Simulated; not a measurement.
Fm+, configuration [Rn] 5f12 7s1. All-electron calculation, scalar-relativistic Kohn-Sham, PBEsol, spin-unpolarised, spherical densities, point nucleus. Program: a radial shooting solver on a logarithmic mesh with Libxc functionals.

Unscreened Slater integrals over Kohn-Sham orbitals (hartree).

| integral | value |
|---|---|
| F0(7s,7s) | 0.25961 |
| F0(7s,5f) | 0.32940 |
| G3(7s,5f) | 0.018127 |
| F0(7s,6p) | 0.31874 |
| G1(7s,6p) | 0.034360 |
| F0(7s,6s) | 0.32664 |
| G0(7s,6s) | 0.011941 |
| F0(5f,5f) | 0.82294 |
| F2(5f,5f) | 0.40158 |
| F4(5f,5f) | 0.26050 |
| F6(5f,5f) | 0.19075 |
| F0(5f,6p) | 0.63874 |
| F2(5f,6p) | 0.27421 |
| G2(5f,6p) | 0.17830 |
| G4(5f,6p) | 0.13060 |
| F0(5f,6s) | 0.75517 |
| G3(5f,6s) | 0.23194 |
| F0(6p,6p) | 0.56161 |
| F2(6p,6p) | 0.30535 |
| F0(6p,6s) | 0.62263 |
| G1(6p,6s) | 0.37365 |
| F0(6s,6s) | 0.71904 |

Derived for the open shells (J is the average intra-shell exchange parameter used in DFT+U). 5f: F4/F2 = 0.649, F6/F2 = 0.475, J = (286 F2 + 195 F4 + 250 F6)/6435 = 0.03315 hartree.

Run time: the run behind this took 0.23 s on one thread (processor not recorded).
